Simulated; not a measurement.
Molecule: Mg2, net charge 0, singlet state. 
Geometry from a B3LYP-D3(BJ)/def2-TZVP optimisation:
```
Mg
Mg 1 3.6611
```
Charge 0, spin multiplicity 1.

Basis-set convergence of Hartree-Fock and MP2 correlation energies (hartree) with the program. Cores are frozen in the correlated levels unless marked. Spin-orbit coupling is left out. Non-relativistic.

The Hartree-Fock reference is unstable (checked in the largest basis), which strains HF and MP2. 

| basis | functions | E(HF) | E(corr, MP2) |
|---|---|---|---|
| def2-SVP | 36 | -399.06544 | -0.04457 |
| def2-TZVPP | 64 | -399.20901 | -0.04766 |
| def2-QZVPP | 126 | -399.22483 | -0.05222 |

Extrapolating the two largest sets (X = 3 and 4) as X^-3: E(corr) = (64·(-0.05222) - 27·(-0.04766))/37 = -0.0555 Eh, an estimate of the basis-set limit. The largest set recovers 94.0 % of it, the smallest 80.2 %.
